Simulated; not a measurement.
Reaction (redistribution): `C[Si](C)(C)[Al]([F])[Cl]` + `BOC(C)C` → `CC(C)[O][Al]([F])[Cl]` + `B[Si](C)(C)C`

Isolated molecules relaxed with PBE0-D4/def2-TZVP; ΔE leaves out vibrations. CCSD(T)/CBS is the MP2 limit (def2-TZVPP, def2-QZVPP) plus CCSD(T) − MP2 in def2-TZVPP, frozen cores. Each species was taken in one conformer, which may not be the lowest.

```json
{"species": "`C[Si](C)(C)[Al]([F])[Cl]`", "CCSD(T)/CBS(def2) energy (Eh)": "-1210.44053"}
{"species": "`BOC(C)C`", "CCSD(T)/CBS(def2) energy (Eh)": "-219.57904"}
{"species": "`CC(C)[O][Al]([F])[Cl]`", "CCSD(T)/CBS(def2) energy (Eh)": "-995.34555"}
{"species": "`B[Si](C)(C)C`", "CCSD(T)/CBS(def2) energy (Eh)": "-434.65287"}
```

(1) Work out ΔE.

Largest T1 diagnostic among the species: 0.012.

## Answers

(1) ΔE = (-995.34555) + (-434.65287) − (-1210.44053) − (-219.57904) = 0.02115 Eh = +0.58 eV.

In def2-TZVPP, CCSD(T) changes the Hartree–Fock value by +0.12 eV (the triples alone add +0.04 eV) and MP2 changes it by +0.11 eV. From PBE to PBE0 (25 % exact exchange), in def2-TZVPP and without D4, ΔE moves by −0.08 eV.

Wall-clock times of runs on species here: PBE0-D4/def2-TZVP vibrational analysis (3 runs), 2.3 to 4.7 min each. They ran on 2 to 4 threads of Arm Neoverse V1 (where recorded), plus one NVIDIA H100 GPU for one of the runs. Some shared hosts and GPUs; development build.
